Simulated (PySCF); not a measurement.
These 3 structures share the formula C5H16Si2. Theory: PBE0-D3(BJ)/def2-SVP geometry optimisation, gas phase in PySCF. Energies are electronic, without zero-point or thermal terms, for one conformer each. No frequencies were run at this level. Point groups hold within 0.08 Å.

Problem. Order them by energy at this level, lowest first, and give relative energies in kcal/mol.
A. `[CH3:1][CH2:2][CH2:3][CH2:4][CH2:5][SiH2:6][SiH3:7]` with C1–C2–C3–C4 180°, C2–C3–C4–C5 180°, C3–C4–C5–Si6 180°, C4–C5–Si6–Si7 -56°
B. `CC(C)(C)C([SiH3])[SiH3]`
C. `[H][Si](C)(C)[Si](C)(C)C` (SiHMe2(SiMe3))

Solution. C (0.0), A (33.9), B (36.5).

| SMILES | E (Eh) | E rel (kcal/mol) | dipole (D) | point group | A, B, C (MHz) |
| --- | --- | --- | --- | --- | --- |
| [H][Si](C)(C)[Si](C)(C)C | -778.40337 | 0.0 | 0.62 | C1 | 1991, 1142, 990.8 |
| CCCCC[SiH2][SiH3] | -778.34930 | 33.9 | 1.10 | C1 | 3481, 540.1, 488.2 |
| CC(C)(C)C([SiH3])[SiH3] | -778.34516 | 36.5 | 1.30 | C1 | 1854, 1484, 1036 |

Problem. How do the relative energies change in single points at PBE0/pcSseg-1 (no added dispersion term) on the same geometries?

Solution. 
```tsv
SMILES	PBE0-D3(BJ)/def2-SVP (kcal/mol)	PBE0/pcSseg-1 (kcal/mol)	shift
[H][Si](C)(C)[Si](C)(C)C	0.0	0.0	0.0
CCCCC[SiH2][SiH3]	33.9	35.1	+1.2
CC(C)(C)C([SiH3])[SiH3]	36.5	40.3	+3.8
```

Each column counts from its own lowest isomer. The order is unchanged; the largest shift is 3.8 kcal/mol.

Wall times with 23 atoms in the input: PBE0/pcSseg-1 NMR shielding (3 runs), 35 to 74 s each; PBE0-D3(BJ)/def2-SVP geometry optimisation (3 runs), 99 s to 5.5 min each. They ran on 1 to 2 threads of various Arm Neoverse and Intel Xeon processors. The times give a sense of scale, and aren't a controlled comparison. The hosts were shared, so the times are rough.
